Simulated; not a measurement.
Values are calculated unless marked as measured or tabulated.
The americium ion Am+, 94 electrons, occupied as [Rn] 5f7 7s1. Code: a radial shooting solver on a logarithmic mesh with Libxc functionals. Model: scalar-relativistic Kohn-Sham, PBE, spin-polarised, spherical densities, finite nucleus; open shells are filled with parallel spins first (spin-orbit coupling, left out, can overturn this in heavy ions); Fermi nuclear charge, rms radius 5.9048 fm.

Radial electron density D(r) = 4 pi r^2 rho(r):

| r (bohr) | D(r) (e/bohr) | spin D(r) |
|---|---|---|
| 0.0026 | 76.28 | 0.00149 |
| 0.003051 | 88.02 | 0.00166 |
| 0.003552 | 99.45 | 0.00179 |
| 0.004168 | 111.2 | 0.00187 |
| 0.004891 | 121.9 | 0.00188 |
| 0.00574 | 130.6 | 0.00177 |
| 0.006736 | 136.4 | 0.00153 |
| 0.007905 | 138.7 | 0.00114 |
| 0.009276 | 137.3 | 0.000618 |
| 0.01089 | 132.8 | 0.0000247 |
| 0.01267 | 127.1 | -0.000511 |
| 0.01487 | 122.3 | -0.000906 |
| 0.01745 | 121.7 | -0.000983 |
| 0.02048 | 128.0 | -0.000667 |
| 0.02403 | 141.9 | -0.0000616 |
| 0.0282 | 160.7 | 0.000470 |
| 0.0331 | 178.6 | 0.000362 |
| 0.03884 | 188.2 | -0.000787 |
| 0.04522 | 185.2 | -0.00233 |
| 0.05306 | 171.0 | -0.00173 |
| 0.06227 | 155.0 | 0.00761 |
| 0.07307 | 149.4 | 0.0374 |
| 0.08575 | 159.7 | 0.105 |
| 0.1006 | 176.8 | 0.234 |
| 0.1181 | 181.8 | 0.445 |
| 0.1386 | 163.8 | 0.745 |
| 0.1613 | 134.7 | 1.08 |
| 0.1893 | 114.8 | 1.40 |
| 0.2222 | 118.5 | 1.52 |
| 0.2607 | 131.7 | 1.31 |
| 0.306 | 128.6 | 0.777 |
| 0.3591 | 102.0 | 0.194 |
| 0.4214 | 69.34 | -0.000281 |
| 0.4945 | 49.73 | 0.570 |
| 0.5756 | 44.42 | 1.88 |
| 0.6755 | 42.06 | 3.72 |
| 0.7927 | 35.63 | 5.37 |
| 0.9303 | 26.75 | 6.20 |
| 1.092 | 19.51 | 6.00 |
| 1.281 | 14.83 | 4.98 |
| 1.503 | 11.30 | 3.59 |
| 1.764 | 7.946 | 2.30 |
| 2.054 | 5.065 | 1.45 |
| 2.41 | 2.814 | 0.937 |
| 2.828 | 1.474 | 0.683 |
| 3.319 | 0.7904 | 0.524 |
| 3.895 | 0.4410 | 0.372 |
| 4.571 | 0.2357 | 0.222 |
| 5.364 | 0.1091 | 0.107 |
| 6.295 | 0.04050 | 0.0403 |
| 7.328 | 0.01205 | 0.0120 |
| 8.6 | 0.002366 | 0.00237 |
| 10.09 | 0.0003073 | 0.000307 |

D(r) has 4 maxima, at r = 0.00803, 0.0404, 0.113, 0.278 bohr, and minima at 0.0164, 0.0713, 0.199 bohr, inside which lie 1.82, 10.80, 30.13 electrons.

Run time: the run behind this took 0.37 s of wall time on one thread (processor not recorded).
